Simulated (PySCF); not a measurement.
Molecule: `CC(C)O[SiH2]O`, C$_{3}$H$_{10}$O$_{2}$Si.

Numbering as in the mapped SMILES `[CH3:1][CH:2]([CH3:3])[O:4][SiH2:5][OH:6]`; H(Xn) means a hydrogen on atom n.

Geometry PBE0-D3(BJ)/def2-SVP throughout; GIAO in PySCF 2.14.0 with density-fitted response routines, gas phase, one conformer, non-relativistic; equivalent atoms averaged; functional PBE0.

For orientation, pcSseg-1 gives these shifts δ (against TMS, H2O at the same level): C2 69.1, C1/C3 27.6, O6 51.7, O4 96.7, Si5 -22.6, H(Si5) 4.84, H(C2) 3.86, H(C1)/H(C3) 1.16, H(O6) 1.48 ppm.

A run gave: C2 58.8, C1/C3 21.9, O6 -62.6, O4 -67.5, Si5 -17.6, H(Si5) 2.61, H(C2) 1.20, H(C1)/H(C3) 0.79, H(O6) -2.82 ppm (shifts δ (against TMS, H2O at the same level)).

Which basis set was used in that run?
A. def2-SVP
B. def2-TZVP
C. 6-31G
D. STO-3G

Results:

D. O4 tells them apart best: STO-3G gives -67.5, def2-TZVP gives 103.1, 6-31G gives 61.6, def2-SVP gives 88.6 ppm.

Timing: 5 timed runs behind this (inputs of 16 atoms) took 6.9 to 65 s of wall time each (median 24 s), on one thread of Arm Neoverse N1 (where recorded). Some hosts were shared with other jobs, which can slow a run.
